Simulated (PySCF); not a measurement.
A survey of ²⁹Si NMR shifts

Isolated molecule, one computed conformer, fast rotation and ring inversion assumed for equivalent nuclei, relativity neglected. GIAO PBE0/pcSseg-1 shieldings; GFN2-xTB geometry; PySCF.

Shieldings were converted by a linear fit to measured shifts: ²⁹Si (scatter 8.9 ppm rms, 25.8 ppm with the 6 outliers that the fit left out vs TMS, solution or neat liquid). Occasional misses reach two or three times the rms, and more in compound classes unlike the fitted ones.

**Question.** Give the ²⁹Si shifts of `C=C[SiH2]C(N)=O`, `C=CCC[SiH2][SiH2]P`, `[SiH3]C[C@@]12CC=C[C@@H]1C2`, `O[SiH](O)C1=CC1`.

**Answer.** 
| compound | environment | δ (ppm) |
| --- | --- | --- |
| C=C[SiH2]C(N)=O | silicon bonded to 2 C, 2 H | -56.2 |
| [CH2:1]=[CH:2][CH2:3][CH2:4][SiH2:5][SiH2:6][PH2:7] | Si5: silicon bonded to C, Si, 2 H | -67.3 |
| [CH2:1]=[CH:2][CH2:3][CH2:4][SiH2:5][SiH2:6][PH2:7] | Si6: silicon bonded to P, Si, 2 H | -85.1 |
| [SiH3]C[C@@]12CC=C[C@@H]1C2 | silicon bonded to C, 3 H | -70.6 |
| O[SiH](O)C1=CC1 | silicon bonded to C, 2 O, H | -38.1 |

**Question.** Order these by ²⁹Si shift, lowest first.
A. CCN(CC)N(C)[SiH3]
B. C=C[SiH2]N=C
C. C=C[SiH2]C(N)=O
D. [H]/N=C\[C@@H]1C[SiH2]1

**Answer.** D (-129.4 ppm, silicon bonded to 2 C, 2 H, in a 3-membered ring), A (-69.7 ppm, silicon bonded to N, 3 H), C (-56.3 ppm, silicon bonded to 2 C, 2 H), B (-35.9 ppm, silicon bonded to C, N, 2 H).

Cost: 8 timed runs behind this (PBE0/pcSseg-1 NMR shielding; inputs of 12 to 24 atoms) took 11 to 90 s of wall time each (median 29 s), on one thread of various AMD EPYC, Arm Neoverse and Intel Xeon processors (where recorded). Some hosts were shared with other jobs, which can slow a run.
